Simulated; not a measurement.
Reactions of H5OSbSeSi, SMILES `[OH][SbH][SiH2][SeH]`.

Calculated with an electronic-structure code (gas phase, PBE0-D4/def2-TZVP geometries, no zero-point term in ΔE). CCSD(T)/CBS adds triple-zeta CCSD(T) − MP2 to the extrapolated MP2 energy (def2 sets, frozen cores). This one scheme is used for every species, atoms too. For atomizations the MP2-based limit and the directly extrapolated one differ by several kJ/mol either way, and by 10 to 25 for some Ge, Se and Sn compounds, so smaller differences from it don't rank the levels. DFT in def2-TZVPP. B3LYP here is the variant with VWN-RPA as its local correlation; programs differ in this. No spin–orbit coupling; open shells (•) take unrestricted orbitals. Spin–orbit coupling would lower the free atoms: a little for O, Si; clearly for Se. def2 core potentials past Kr. For Sb, Se outer-core shells are correlated without core-valence functions, so the limit isn't a true one: a few kJ/mol of doubt a bond, and 10 to 20 or more in all where bonds break to atoms. Scalar relativity is left out up to krypton. Each species was taken in one conformer, which may not be the lowest. Close contacts that the SMILES don't draw, and that count in the energies: Se···B 2.28 Å in `C#CB[SiH2][SeH]`.

| reaction | B3LYP-D4 (kcal/mol) | PBE0-D4 (kcal/mol) | ωB97M-V (kcal/mol) |
| --- | --- | --- | --- |
| `[OH][SbH][SiH2][SeH]` + `[CH3][AlH][SiH3]` → `[CH3][AlH][SiH2][SeH]` + `[OH][SbH][SiH3]` | 1.9 | 2.0 | 1.4 |
| `[OH][SbH][SiH2][SeH]` + `O[SiH2]N[SiH3]` → `[OH][SbH][NH][SiH3]` + `O[SiH2][SiH2][SeH]` | 22.0 | 21.9 | 22.9 |
| `[OH][SbH][SiH2][SeH]` + `C#CBO` → `[OH][SbH][OH]` + `C#CB[SiH2][SeH]` | 38.6 | 36.4 | 38.0 |
| `[OH][SbH][SiH2][SeH]` + H₂O → `O[SiH2][SeH]` + `[OH][SbH2]` | -13.1 | -10.2 | -14.7 |
| `[OH][SbH][SiH2][SeH]` + NH₃ → `[NH2][SbH][OH]` + `[SiH3][SeH]` | 9.0 | 11.3 | 7.7 |
| `[OH][SbH][SiH2][SeH]` + `C=N` → `C=[N][SbH][OH]` + `[SiH3][SeH]` | 6.6 | 9.3 | 6.5 |
| `[OH][SbH][SiH2][SeH]` + `C[SiH2]O` → `O[SiH2][SiH2][SeH]` + `[CH3][SbH][OH]` | 12.9 | 12.7 | 13.5 |
| `[OH][SbH][SiH2][SeH]` + H₂Se → `[SeH][SeH]` + `[OH][SbH][SiH3]` | 14.8 | 16.4 | 16.0 |
| `[OH][SbH][SiH2][SeH]` + `NC(=O)S` → `O=C(S)[SeH]` + `N[SiH2][SbH][OH]` | 14.5 | 17.9 | 16.0 |
| `[OH][SbH][SiH2][SeH]` → 5 H• + O• + Sb• + Se• + Si• | 597.6 | 589.3 | 594.0 |

Give the CCSD(T)/CBS values in the same order. (Estimate.)

The calculation gave: 1.6, 22.4, 37.3, -12.0, 8.7, 7.1, 12.6, 17.4, 14.7, 602.9 kcal/mol.

Largest T1 diagnostic: 0.015, for `NC(=O)S`.

Wall-clock times of runs on species here (3 to 11 atoms): PBE0-D4/def2-TZVPP single point (25 runs), 0.2 to 4.9 s each; B3LYP-D4/def2-TZVPP single point (25 runs), 0.25 to 7.5 s each; B97M-V/def2-TZVPP single point (22 runs), 0.55 to 19 s each; PBE0-D4/def2-TZVP relaxation (25 runs), 0.8 s to 3.3 min each; CCSD(T)/def2-TZVPP single point (25 runs), 0.3 s to 4.9 min each; PBE0-D4/def2-TZVP vibrational analysis (22 runs), 0.8 s to 3.3 min each. They ran on 2 to 4 threads of various AMD EPYC, Arm Neoverse and Intel Xeon processors (where recorded). Some hosts were shared with other jobs. The program was a development build.
